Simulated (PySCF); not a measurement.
Here is a job for PySCF.
```python
from pyscf import gto, scf, mcscf
import numpy

mol = gto.M(
    atom='''
B    -0.13841066   -0.07640765    0.77065541
F    -0.39956988    0.91601690    2.34748703
Cl    1.40529043   -1.06485352    0.76470873
Cl   -1.61990646   -1.01097017    0.22988858
C     0.52847452    1.73176430   -2.79208491
C     0.28487835    1.27654577   -1.47621030
N     0.08706148    0.91349783   -0.40432327
H    -0.35411500    1.54784128   -3.40633945
H     1.37933377    1.18730327   -3.20480947
H     0.75033595    2.79934766   -2.78292133
''',
    basis='sto-3g',
    verbose=4,
)

mf = scf.RHF(mol)
mf.kernel()
mc = mcscf.CASSCF(mf, 3, 4)
mc.fix_spin_(ss=0.0)
mc.kernel()
occ = numpy.linalg.eigvalsh(mc.fcisolver.make_rdm1(mc.ci, mc.ncas, mc.nelecas))[::-1]
ss = mc.fcisolver.spin_square(mc.ci, mc.ncas, mc.nelecas)[0]
print('natural occupations', occ.round(4), ' <S^2>', round(ss, 4))
```

Question: Estimate the natural occupations of the active orbitals that CASSCF(4,3)/STO-3G in PySCF returns for this input.

Answer: 2.00, 1.86, 0.14

Question: Estimate the number of basis functions that CASSCF(4,3)/STO-3G returns for this input.

Answer: 46

Question: What is the computed total energy (CASSCF(4,3)/STO-3G)?

Answer: -1161.9185 Eh

Question: What is the computed nuclear repulsion energy (CASSCF(4,3)/STO-3G)?

Answer: 386.8107 Eh

Question: What SCF-reference Mulliken (on the basis functions themselves) charges in atom order does CASSCF(4,3)/STO-3G give?

Answer: B1 0.44, F2 -0.20, Cl3 -0.30, Cl4 -0.30, C5 -0.20, C6 0.30, N7 -0.17, H8 0.15, H9 0.15, H10 0.14

Question: Predict the SCF-reference HOMO energy from CASSCF(4,3)/STO-3G.

Answer: -8.40 eV
